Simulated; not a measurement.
Question: The mean radii <r> (bohr) of the occupied orbitals of an atom or ion are listed with their occupations. Calculated with a radial shooting solver on a logarithmic mesh with Libxc functionals: Dirac Kohn-Sham, PBEsol, spin-unpolarised, spherical densities, finite nucleus; Fermi nuclear charge, rms radius of each element as measured or else 0.836 A^(1/3) + 0.57 fm.

orbital  occ.      <r>
1s1/2       2  0.01144
2s1/2       2  0.04705
2p1/2       2  0.03733
2p3/2       4  0.04918
3s1/2       2   0.1234
3p1/2       2   0.1149
3p3/2       4   0.1361
3d3/2       4   0.1165
3d5/2       6   0.1225
4s1/2       2   0.2657
4p1/2       2   0.2620
4p3/2       4   0.3019
4d3/2       4   0.2947
4d5/2       6   0.3059
4f5/2       6   0.2873
4f7/2       8   0.2926
5s1/2       2   0.5360
5p1/2       2   0.5498
5p3/2       4   0.6330
5d3/2       4   0.6869
5d5/2       6   0.7149
6s1/2       2    1.175
6p1/2       2    1.295
6p3/2       4    1.559
5f5/2       6   0.9695
5f7/2       8    1.002
7f5/2       1    10.01

Name the element and its charge. Open shells, if any, fill j = l - 1/2 first.

Answer: Z = 103, lawrencium, charge +2: Lr2+ in [Rn] 5f14 7f1. The 1s radius gives Z: for a bare nucleus <r> = (2 gamma + 1)/(2Z) with gamma = sqrt(1 - (Z/c)^2), 0.01126 bohr for Z = 103, and screening makes it slightly larger (0.01144 here). The occupations add up to 101, and the charge is Z minus that.

Timing: the calculation behind this took 0.17 s of wall time on one thread (processor not recorded).
